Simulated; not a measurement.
Species: No+. Configuration: [Rn] 5f14 7s1.

All-electron calculation, Dirac Kohn-Sham, PBEsol, spin-unpolarised, spherical densities, finite nucleus; Fermi nuclear charge, rms radius 5.9 fm (estimated from 0.836 A^(1/3) + 0.57 fm). Program: a radial shooting solver on a logarithmic mesh with Libxc functionals.

Energy parts (hartree):
part                       energy
total                 -36750.9584
kinetic                47991.5695
electron-nucleus      -97657.8466
Hartree                13489.8849
exchange-correlation    -574.5661

Orbitals (lengths in bohr, moments of r in powers of bohr; r(max) is where P^2 peaks; r(90%) holds 90 % of the orbital's charge):
orbital  occ.  eigenvalue (hartree)    r(max)       <r^4>  r(90%)      <r>  small-component weight
1s1/2       2             -5491.404  0.006639   1.110e-07  0.0218  0.01163                1.63e-01
2s1/2       2             -1068.445   0.04115  0.00001419  0.0765  0.04786                3.92e-02
2p1/2       2             -1035.985   0.02831   7.785e-06  0.0654  0.03805                3.96e-02
2p3/2       4             -797.7499   0.03865  0.00001799  0.0810  0.04974                3.18e-02
3s1/2       2             -278.2963    0.1170   0.0005046   0.186   0.1254                1.37e-02
3p1/2       2             -262.9860    0.1074   0.0004173   0.178   0.1169                1.37e-02
3p3/2       4             -206.6358    0.1277   0.0007652   0.207   0.1378                1.14e-02
3d3/2       4             -182.5383   0.09729   0.0004709   0.184   0.1180                1.13e-02
3d5/2       6             -171.8817    0.1025   0.0005552   0.191   0.1240                1.07e-02
4s1/2       2             -75.00541    0.2592    0.009753   0.387   0.2701                5.16e-03
4p1/2       2             -67.79630    0.2540    0.009634   0.387   0.2666                5.07e-03
4p3/2       4             -52.36067    0.2921     0.01643   0.441   0.3061                4.18e-03
4d3/2       4             -40.99537    0.2785     0.01624   0.442   0.2992                3.96e-03
4d5/2       6             -38.28764    0.2889     0.01865   0.458   0.3104                3.76e-03
4f5/2       6             -23.30485    0.2400     0.01690   0.448   0.2921                3.42e-03
4f7/2       8             -22.54368    0.2444     0.01804   0.455   0.2974                3.34e-03
5s1/2       2             -17.49834    0.5249      0.1557   0.770   0.5462                1.82e-03
5p1/2       2             -14.47090    0.5341      0.1777   0.797   0.5610                1.72e-03
5p3/2       4             -10.39718    0.6094      0.3088   0.915   0.6438                1.37e-03
5d3/2       4              -5.97160    0.6422      0.4678    1.02   0.7007                1.15e-03
5d5/2       6              -5.37427    0.6655      0.5499    1.06   0.7290                1.07e-03
5f5/2       6              -0.51420    0.7780       4.134    1.67    1.036                5.83e-04
5f7/2       8              -0.42831    0.7954       5.324    1.76    1.081                5.48e-04
6s1/2       2              -2.58599     1.099       3.900    1.73    1.210                4.35e-04
6p1/2       2              -1.68110     1.188       6.372    1.95    1.348                3.47e-04
6p3/2       4              -1.07342     1.419       14.69    2.41    1.646                2.28e-04
6d3/2       0              -0.23681     2.101       197.2    4.63    2.890                6.87e-05
6d5/2       0              -0.21359     2.281       269.3    5.02    3.132                5.69e-05
7s1/2       1              -0.35916     2.934       258.0    4.96    3.400                4.94e-05
7p1/2       0              -0.22223     3.655       671.2    6.31    4.287                2.98e-05
7p3/2       0              -0.17742     4.406        1289    7.42    5.088                2.22e-05

The highest occupied level is 7s1/2 at -9.773 eV. Summed over all electrons, <r^2> = 65.08 bohr^2, which gives a Langevin (diamagnetic) susceptibility term of -51.5 x 10^-6 cm^3/mol. The density falls to 0.001 e/bohr^3 at r = 4.29 bohr.

The run behind this took 0.22 s of wall time on one thread (processor not recorded).
